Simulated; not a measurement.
Values are calculated unless marked as measured or tabulated.
All-electron atom: Lr+ in [Rn] 5f14 7s2.

Code: a radial shooting solver on a logarithmic mesh with Libxc functionals. Model: non-relativistic Kohn-Sham, PBE, spin-polarised, spherical densities, point nucleus; relativity is left out, which matters for an element this heavy.

Energy parts (eV):
part                       energy
total                  -913289.37
kinetic                 913125.58
electron-nucleus      -2166799.29
Hartree                 354663.05
exchange-correlation    -14278.71

Orbitals (lengths in bohr, moments of r in powers of bohr; r(90%) holds 90 % of the orbital's charge):
| orbital | occ. | eigenvalue (eV) | r(90%) | <r^4> | <r^2> | <1/r> |
|---|---|---|---|---|---|---|
| 1s | 2 | -127017.5 | 0.0261 | 2.078e-07 | 0.0002874 | 102.4 |
| 2s | 2 | -22540.42 | 0.0935 | 0.00003191 | 0.004375 | 24.41 |
| 2p | 6 | -21892.02 | 0.0829 | 0.00001965 | 0.003203 | 24.46 |
| 3s | 2 | -5892.958 | 0.219 | 0.0009905 | 0.02591 | 9.710 |
| 3p | 6 | -5567.568 | 0.212 | 0.0008491 | 0.02350 | 9.683 |
| 3d | 10 | -4959.459 | 0.189 | 0.0005288 | 0.01759 | 9.648 |
| 4s | 2 | -1575.284 | 0.448 | 0.01761 | 0.1119 | 4.500 |
| 4p | 6 | -1418.920 | 0.449 | 0.01767 | 0.1110 | 4.430 |
| 4d | 10 | -1125.717 | 0.449 | 0.01728 | 0.1071 | 4.297 |
| 4f | 14 | -714.5514 | 0.435 | 0.01509 | 0.09433 | 4.099 |
| 5s | 2 | -352.1143 | 0.889 | 0.2782 | 0.4469 | 2.159 |
| 5p | 6 | -287.1891 | 0.926 | 0.3245 | 0.4784 | 2.071 |
| 5d | 10 | -171.1711 | 1.02 | 0.4796 | 0.5669 | 1.876 |
| 6s | 2 | -53.4706 | 2.04 | 7.688 | 2.304 | 0.8954 |
| 6p | 6 | -35.4962 | 2.33 | 12.85 | 2.919 | 0.7925 |
| 5f | 14 | -31.5564 | 1.44 | 1.987 | 1.014 | 1.427 |
| 7s | 2 | -9.6387 | 5.40 | 366.1 | 15.85 | 0.3272 |

The highest occupied level is 7s at -9.639 eV. The electron density at the nucleus is 7.917e+05 e/bohr^3. Virial ratio -V/T = 2.00018.

Timing: the run behind this needed 0.26 s (wall time) on one thread (processor not recorded).
